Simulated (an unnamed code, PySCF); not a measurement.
Species: TeCl (charge +1, singlet). SMILES: [Te+]Cl
Coordinates optimised at B3LYP-D3(BJ)/def2-TZVP (unnamed code):
```xyz
2

Te     0.0000     0.0000    -0.5524
Cl     0.0000     0.0000     1.6897
```
Charge +1, spin multiplicity 1. This closed-shell singlet is an excited state: TeCl+ has two electrons in its π* pair, like O2, and without spin-orbit coupling its ground state is the triplet. All values below start from the singlet.

Wanted: vertical electron affinity (to the doublet state of charge +0; a negative value means that the extra electron is unbound and the number depends on the basis; each state is the SCF solution reached for its spin; for the singlet the Hartree-Fock reference is unstable and T1 is 0.024), in eV. Correlated levels leave the core frozen; radicals and triplets are spin-unrestricted; no spin-orbit term is included. The frozen core is the preceding noble-gas configuration, with the filled d and f shells of earlier blocks. Elements after Kr use the def2 effective core potentials (scalar-relativistic). Basis-set limits of correlation are two-point, X^-3; Hartree-Fock from the larger set.

CCSD(T)/CBS(def2-TZVPPD,def2-QZVPPD) (unnamed code) gives 9.68 eV.

Another calculation gave 9.55 eV. Which level was it?
A. PBE/def2-TZVPD (unnamed code)
B. wB97M-V/def2-TZVPD (unnamed code)
C. M06-2X/def2-TZVPD (PySCF)

A, PBE/def2-TZVPD (unnamed code). The others give 9.76 (wB97M-V), 9.90 (M06-2X) eV.
